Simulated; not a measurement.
```yaml
crystal:
  periodic: [false, false, false]
  atoms:
    - {symbol: Cu, position_ang: [-0.489640, -0.834607, 0.007903]}
    - {symbol: O, position_ang: [1.415108, -0.430319, -0.007332]}
    - {symbol: C, position_ang: [1.895264, 0.746473, -0.008388]}
    - {symbol: C, position_ang: [3.403985, 0.828674, -0.022074]}
    - {symbol: C, position_ang: [1.145588, 1.943226, 0.002853]}
    - {symbol: C, position_ang: [-0.264588, 2.017973, 0.016113]}
    - {symbol: C, position_ang: [-0.924866, 3.377084, 0.022713]}
    - {symbol: O, position_ang: [-1.060477, 1.027050, 0.020832]}
    - {symbol: H, position_ang: [3.781558, 1.859912, -0.027218]}
    - {symbol: H, position_ang: [3.800887, 0.298286, 0.858483]}
    - {symbol: H, position_ang: [3.785043, 0.294695, -0.907368]}
    - {symbol: H, position_ang: [1.699638, 2.884417, 0.000671]}
    - {symbol: H, position_ang: [-0.206538, 4.207446, 0.046270]}
    - {symbol: H, position_ang: [-1.596057, 3.446845, 0.893555]}
    - {symbol: H, position_ang: [-1.561519, 3.471380, -0.871912]}
    - {symbol: C, position_ang: [-1.395832, -2.372087, 0.005759]}
    - {symbol: N, position_ang: [-1.995358, -3.388442, 0.000111]}
    - {symbol: C, position_ang: [-2.712789, -4.596520, -0.006133]}
    - {symbol: H, position_ang: [-3.795920, -4.404692, 0.058211]}
    - {symbol: H, position_ang: [-2.414418, -5.221698, 0.850227]}
    - {symbol: H, position_ang: [-2.509059, -5.155096, -0.933286]}
basis:
  gaussian: {orbitals: aug-cc-pVDZ}
hamiltonian: {xc: {name: HF}, dispersion: d4}
scf: {lower_state_search: light}
output: {forces: true}
```

```sh
$ dft run in.yaml --threads 4 --pin off --events-out ev --progress --plain --max-ram 6963MiB
```

It prints (some lines left out):

```
Functional definition: HF
3812 factors; integrals over basis functions are off by at most 8.1e-4 eV
mean field evaluation 1: about -57516.8511 eV, gradient 8.1e1 eV
mean field evaluation 2: about -57516.9056 eV, gradient 8.1e1 eV
mean field evaluation 4: about -57527.6362 eV, gradient 1.9e1 eV
mean field evaluation 8: about -57528.2045 eV, gradient 4.2e-1 eV
mean field -57528.20619765 eV, -2114.1225837451 hartree, gradient 1.9e-5 eV, S^2 0.000000; 0 other end points of the search recorded, 0 dependent functions left out
reference -57528.20619765 eV, -2114.1225837451 hartree; 52, 52 occupied and 327, 327 virtual orbitals, 3812 factors
Total energy: -57530.09170106 eV, -2114.1918747174 hartree
Atom 0 at    -0.489640    -0.834607     0.007903 Å, force     0.694169     1.174254     0.004999 eV/Å
Atom 1 at     1.415108    -0.430319    -0.007332 Å, force     1.429219     1.820436    -0.008872 eV/Å
Atom 2 at     1.895264     0.746473    -0.008388 Å, force    -0.734773    -1.234206     0.007482 eV/Å
Atom 3 at     3.403985     0.828674    -0.022074 Å, force     0.392429    -0.064740    -0.004173 eV/Å
Atom 4 at     1.145588     1.943226     0.002853 Å, force     0.132406     0.224349    -0.000752 eV/Å
Atom 5 at    -0.264588     2.017973     0.016113 Å, force    -0.722963    -1.241702     0.000857 eV/Å
Atom 6 at    -0.924866     3.377084     0.022713 Å, force    -0.246744     0.311846    -0.001395 eV/Å
Atom 7 at    -1.060477     1.027050     0.020832 Å, force     0.898000     2.133777    -0.003350 eV/Å
Atom 8 at     3.781558     1.859912    -0.027218 Å, force    -0.190213    -0.370841     0.002200 eV/Å
Atom 9 at     3.800887     0.298286     0.858483 Å, force    -0.227454     0.231188    -0.292272 eV/Å
Atom 10 at     3.785043     0.294695    -0.907368 Å, force    -0.220786     0.233302     0.295321 eV/Å
Atom 11 at     1.699638     2.884417     0.000671 Å, force    -0.301661    -0.512384     0.001231 eV/Å
Atom 12 at    -0.206538     4.207446     0.046270 Å, force    -0.231951    -0.346161    -0.007914 eV/Å
Atom 13 at    -1.596057     3.446845     0.893555 Å, force     0.318503    -0.076056    -0.288463 eV/Å
Atom 14 at    -1.561519     3.471380    -0.871912 Å, force     0.304875    -0.090642     0.299108 eV/Å
Atom 15 at    -1.395832    -2.372087     0.005759 Å, force    -3.405882    -5.776051    -0.026586 eV/Å
Atom 16 at    -1.995358    -3.388442     0.000111 Å, force     2.398429     4.102408     0.028533 eV/Å
Atom 17 at    -2.712789    -4.596520    -0.006133 Å, force    -0.740377    -1.289397    -0.010914 eV/Å
Atom 18 at    -3.795920    -4.404692     0.058211 Å, force     0.557794     0.037860    -0.027271 eV/Å
Atom 19 at    -2.414418    -5.221698     0.850227 Å, force    -0.071714     0.382640    -0.371124 eV/Å
Atom 20 at    -2.509059    -5.155096    -0.933286 Å, force    -0.031307     0.350118     0.403356 eV/Å
Dipole moment:    -0.550505    -0.932095    -0.005276 e Å
```

Hardware: 4 threads of Intel Xeon on a shared host. Wall time 24 s, peak host memory 2.9 GiB.
